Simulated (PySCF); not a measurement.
HSi, charge +1, singlet, geometry from GFN2-xTB (a state made from the parent by changing its charge); CCSD/def2-SVP in PySCF.

Input for PySCF:
```python
from pyscf import gto, scf, cc

mol = gto.M(
    atom='''
Si   -0.00000000   -0.00000000   -0.10010527
H     0.00000000    0.00000000    1.40147376
''',
    basis='def2-svp',
    charge=1,
    verbose=4,
)

mf = scf.RHF(mol)
mf.kernel()

mycc = cc.CCSD(mf)
mycc.kernel()
print('E(CCSD) = %.10f' % mycc.e_tot)
mf.analyze()
```

Output, abridged:

```
PySCF version 2.14.0

[INPUT] verbose = 4
[INPUT] num. atoms = 2
[INPUT] num. electrons = 14
[INPUT] charge = 1
[INPUT] spin (= nelec alpha-beta = 2S) = 0
[INPUT] symmetry False subgroup None
[INPUT] Mole.unit = angstrom
[INPUT] Symbol           X                Y                Z      unit          X                Y                Z       unit  Magmom
[...]
nuclear repulsion = 4.93379356321991
number of shells = 11
number of NR pGTOs = 43
number of NR cGTOs = 23
basis = def2-svp
ecp = {}

******** <class 'pyscf.scf.hf.RHF'> ********
method = RHF
initial guess = minao
damping factor = 0
level_shift factor = 0
DIIS = <class 'pyscf.scf.diis.CDIIS'>
diis_start_cycle = 1
diis_space = 8
diis_damp = 0
SCF conv_tol = 1e-09
SCF conv_tol_grad = None
SCF max_cycles = 50
direct_scf = True
direct_scf_tol = 1e-13
Set gradient conv threshold to 3.16228e-05
Initial guess from minao.
init E= -289.038196445108
[...]
cycle= 1 E= -289.027434298025  delta_E= 0.0108  |g|= 0.234  |ddm|= 1.22
[...]
cycle= 2 E= -289.058061924111  delta_E= -0.0306  |g|= 0.0418  |ddm|= 0.727
[...]
cycle= 3 E= -289.058861790259  delta_E= -0.0008  |g|= 0.00701  |ddm|= 0.089
[...]
cycle= 4 E= -289.05889348411  delta_E= -3.17e-05  |g|= 0.00119  |ddm|= 0.0181
[...]
cycle= 5 E= -289.058894557813  delta_E= -1.07e-06  |g|= 0.000115  |ddm|= 0.00501
[...]
cycle= 6 E= -289.05889456935  delta_E= -1.15e-08  |g|= 1.69e-05  |ddm|= 0.000664
[...]
cycle= 7 E= -289.05889456961  delta_E= -2.6e-10  |g|= 1.83e-06  |ddm|= 0.000105
[...]
Extra cycle  E= -289.058894569613  delta_E= -2.56e-12  |g|= 5.79e-07  |ddm|= 7.25e-06
converged SCF energy = -289.058894569613

******** <class 'pyscf.cc.ccsd.CCSD'> ********
CC2 = 0
CCSD nocc = 7, nmo = 23
max_cycle = 50
direct = 0
conv_tol = 1e-07
conv_tol_normt = 1e-05
diis_space = 6
diis_start_cycle = 0
diis_start_energy_diff = 1e+09
Init t2, MP2 energy = -289.124867499549  E_corr(MP2) -0.0659729299360989
Init E_corr(CCSD) = -0.0659729299362953
cycle = 1  E_corr(CCSD) = -0.0807262547838013  dE = -0.0147533248  norm(t1,t2) = 0.0497373
cycle = 2  E_corr(CCSD) = -0.0855412993204385  dE = -0.00481504454  norm(t1,t2) = 0.0228353
cycle = 3  E_corr(CCSD) = -0.089110184713374  dE = -0.00356888539  norm(t1,t2) = 0.0117233
cycle = 4  E_corr(CCSD) = -0.0889513054100107  dE = 0.000158879303  norm(t1,t2) = 0.00185518
cycle = 5  E_corr(CCSD) = -0.0889525955776595  dE = -1.29016765e-06  norm(t1,t2) = 0.000446463
cycle = 6  E_corr(CCSD) = -0.0889501413653884  dE = 2.45421227e-06  norm(t1,t2) = 0.000131478
cycle = 7  E_corr(CCSD) = -0.0889479661305288  dE = 2.17523486e-06  norm(t1,t2) = 3.87387e-05
cycle = 8  E_corr(CCSD) = -0.0889488094372336  dE = -8.43306705e-07  norm(t1,t2) = 7.04684e-06
cycle = 9  E_corr(CCSD) = -0.088948958859159  dE = -1.49421925e-07  norm(t1,t2) = 1.96415e-06
cycle = 10  E_corr(CCSD) = -0.0889488604751333  dE = 9.83840257e-08  norm(t1,t2) = 6.09759e-07
CCSD converged
E(CCSD) = -289.147843430088  E_corr = -0.08894886047513333
E(CCSD) = -289.1478434301
**** SCF Summaries ****
Total Energy =                        -289.058894569612903
Nuclear Repulsion Energy =               4.933793563219912
One-electron Energy =                 -405.924599703962542
Two-electron Energy =                  111.931911571129717
Two-electron Coulomb Energy =          132.343125437254770
DFT Exchange-Correlation Energy =      -20.411213866125053
HOMO-LUMO gap [eV] =                    11.022748333114535
**** MO energy ****
[...]
 ** Mulliken pop on meta-lowdin orthogonal AOs  **
 ** Mulliken pop  **
[...]
 ** Mulliken atomic charges  **
charge of    0Si =      1.05534
charge of    1H =     -0.05534

WARN: System has nonzero charge 1; the dipole moment is origin-dependent.
Location of origin: [0. 0. 0.]

Dipole moment(X, Y, Z, Debye): -0.00000, -0.00000,  0.42508
```
